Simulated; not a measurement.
Isoelectronic series with 13 electrons, each ion in its NIST ground configuration. Calculated with a radial shooting solver on a logarithmic mesh with Libxc functionals: Dirac Kohn-Sham, PBE, spin-unpolarised, spherical densities, finite nucleus; open shells fill j = l - 1/2 first; Fermi nuclear charge, rms radius of each element as measured or else 0.836 A^(1/3) + 0.57 fm. Total energies (hartree) and mean radii <r> (bohr) (* marks an orbital that is empty in some or all of the ions):

\begin{tabular}{lrrrrrr}
ion & configuration & E (hartree) & 3p3/2* & 3p1/2 & 3s1/2 & 2p3/2 \\ \hline
No89+ & [Ne] 3s2 3p1 & -24991.1374 & 0.1255 & 0.1085 & 0.1174 & 0.04894 \\
Rf91+ & [Ne] 3s2 3p1 & -26225.7508 & 0.1226 & 0.1051 & 0.1138 & 0.04785 \\
Sg93+ & [Ne] 3s2 3p1 & -27512.0311 & 0.1198 & 0.1018 & 0.1104 & 0.04681 \\
Hs95+ & [Ne] 3s2 3p1 & -28853.0816 & 0.1172 & 0.09855 & 0.1071 & 0.04580 \\
Ds97+ & [Ne] 3s2 3p1 & -30250.2980 & 0.1146 & 0.09540 & 0.1038 & 0.04483 \\
\end{tabular}

Timing: 5 timed runs behind this took 0.06 s of wall time each, on one thread (processor not recorded).
